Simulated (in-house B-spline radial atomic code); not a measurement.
Inner levels of oganesson as electrons are removed. A shift is the extra binding of the orbital against the neutral atom ([Rn] 5f14 6d10 7s2 7p6). Computed with an all-electron radial atomic-structure program (B-spline basis): non-relativistic Hartree-Fock, average of the configuration, point nuclei.

For ions that NIST doesn't list, the configuration is carried over from the isoelectronic series.

This level leaves out relativity, spin-orbit splitting included, which matters for heavy ions.

| ion | configuration | shift of 3p (eV) | shift of 1s (eV) | shift of 3s (eV) | radius of 3p (bohr) | radius of 1s (bohr) | radius of 3s (bohr) | Σ<r²> (bohr²) | change of density at nucleus (bohr⁻³) |
| --- | --- | --- | --- | --- | --- | --- | --- | --- | --- |
| Og86+ | [Ar] 3d10 4s2 4p2 | 5894.17 | 6389.05 | 5857.28 | 0.11902 | 0.012792 | 0.12628 | 0.52395 | 1847.53 |
| Og87+ | [Ar] 3d10 4s2 4p1 | 6018.54 | 6544.96 | 5980.86 | 0.11893 | 0.012792 | 0.12618 | 0.46179 | 2039.99 |
| Og88+ | [Ar] 3d10 4s2 | 6143.49 | 6701.84 | 6105.01 | 0.11884 | 0.012792 | 0.12607 | 0.40031 | 2234.15 |
| Og89+ | [Ar] 3d10 4s1 | 6266.55 | 6851.52 | 6223.79 | 0.11875 | 0.012792 | 0.12608 | 0.33688 | -3352.04 |
| Og90+ | [Ar] 3d10 | 6390.13 | 7002.05 | 6343.07 | 0.11867 | 0.012792 | 0.12601 | 0.27409 | -9011.77 |
| Og91+ | [Ar] 3d9 | 6593.35 | 7295.45 | 6541.24 | 0.11827 | 0.012792 | 0.12563 | 0.26028 | -8642.7 |
| Og92+ | [Ar] 3d8 | 6797.73 | 7591.14 | 6740.47 | 0.11787 | 0.012792 | 0.12525 | 0.2467 | -8269.73 |
| Og93+ | [Ar] 3d7 | 7003.28 | 7889.12 | 6940.77 | 0.11747 | 0.012792 | 0.12488 | 0.23336 | -7892.88 |
| Og94+ | [Ar] 3d6 | 7210.01 | 8189.39 | 7142.12 | 0.11708 | 0.012791 | 0.1245 | 0.22023 | -7512.15 |
| Og95+ | [Ar] 3d5 | 7417.9 | 8491.95 | 7344.53 | 0.11669 | 0.012791 | 0.12413 | 0.20733 | -7127.5 |
| Og96+ | [Ar] 3d4 | 7626.97 | 8796.79 | 7548 | 0.1163 | 0.012791 | 0.12376 | 0.19464 | -6738.98 |
| Og97+ | [Ar] 3d3 | 7837.19 | 9103.92 | 7752.52 | 0.11592 | 0.012791 | 0.12339 | 0.18215 | -6346.54 |
| Og98+ | [Ar] 3d2 | 8048.59 | 9413.34 | 7958.1 | 0.11553 | 0.012791 | 0.12302 | 0.16987 | -5950.2 |
| Og99+ | [Ar] 3d1 | 8261.15 | 9725.05 | 8164.73 | 0.11515 | 0.012791 | 0.12265 | 0.1578 | -5549.95 |
| Og100+ | [Ne] 3s2 3p6 | 8474.88 | 10039 | 8372.41 | 0.11477 | 0.012791 | 0.12229 | 0.14592 | -5145.78 |
| Og101+ | [Ne] 3s2 3p5 | 8677.7 | 10347 | 8554.82 | 0.11443 | 0.01279 | 0.12202 | 0.13016 | -4722.91 |
| Og102+ | [Ne] 3s2 3p4 | 8881.35 | 10656.7 | 8737.95 | 0.11412 | 0.012789 | 0.12175 | 0.11457 | -4296.76 |
| Og103+ | [Ne] 3s2 3p3 | 9085.84 | 10968.1 | 8921.79 | 0.1138 | 0.012788 | 0.12149 | 0.099152 | -3867.38 |
| Og104+ | [Ne] 3s2 3p2 | 9291.18 | 11281.3 | 9106.34 | 0.11349 | 0.012787 | 0.12122 | 0.083902 | -3434.71 |
| Og105+ | [Ne] 3s2 3p1 | 9497.36 | 11596.2 | 9291.61 | 0.11318 | 0.012786 | 0.12096 | 0.068817 | -2998.79 |

Cost: 21 timed runs behind this took 0.02 to 0.16 s of wall time each (median 0.04 s), on one thread (processor not recorded).
